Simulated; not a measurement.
The same path of AsH3 + CH5Al (11 atoms, charge 0, multiplicity 1) was run twice with different band settings. Lost on the way: Al1–C2, H5–As6. Made: Al1–As6, C2–H5.

Computed with RKS PBE-D4/def2-SVP.

Relaxed end points:

```xyz
11
Properties=species:S:1:pos:R:3
Al -0.684 -0.687 -0.323
C 0.977 -1.472 0.411
H -0.932 -0.662 -1.911
H -1.918 -0.382 0.658
H 0.562 1.123 -0.347
As -0.009 2.573 -0.320
H 1.859 -1.347 -0.249
H 1.232 -1.078 1.417
H 0.819 -2.568 0.531
H -0.573 2.373 1.097
H -1.334 2.127 -0.964
```

```xyz
11
Properties=species:S:1:pos:R:3
Al -1.076 0.048 -0.281
C 1.362 -1.311 0.361
H -1.002 -0.690 -1.700
H -1.790 -0.651 0.972
H 1.210 -0.213 0.245
As -0.337 2.391 -0.098
H 1.986 -1.661 -0.480
H 1.872 -1.470 1.328
H 0.412 -1.881 0.369
H -1.601 2.729 0.718
H -1.036 2.710 -1.435
```

Common settings: movable images 5; climbing image yes; spring 5.0 eV/Å²; optimiser quadratic models (default); start path through a guess of the saddle point; iteration limit 60; end points relaxed.

| run | force threshold |
| --- | --- |
| 1 | 0.03 eV/Å |
| 2 | 0.2 eV/Å |

(1) What does each run give, and how far can it be trusted?

## Answers

(1) Run 1: converged after 23 iterations, highest image 0.719 eV above the first end. A vibrational analysis at the climbing image gives one clearly imaginary mode, 1038i cm⁻¹: a first-order saddle point.
Run 2: converged after 7 iterations, highest image 0.748 eV above the first end. The threshold of 0.2 eV/Å is loose, so the images may lie well off the minimum-energy path. The order of the point at the top wasn't checked.
The orbitals stay closed-shell, which can raise the energy where a bond breaks towards radicals; this wasn't checked here.

Wall times: PBE-D4/def2-SVP relaxation (2 runs, 11 atoms), 16 to 17 s each; PBE-D4/def2-SVP vibrational analysis, 54 s; PBE-D4/def2-SVP path search (2 runs, 11 atoms), 47 s to 2.1 min each. They ran on 2 threads of Intel Xeon Platinum 8488C (Sapphire Rapids). Launch command: `dft run input.yaml --threads 2 --pin off --max-ram 3072MiB --backend cpu --events-out ev --progress --plain --runs-dir out`. Each time covers all that its run computed. The hosts were shared with other jobs. The program was a development build.
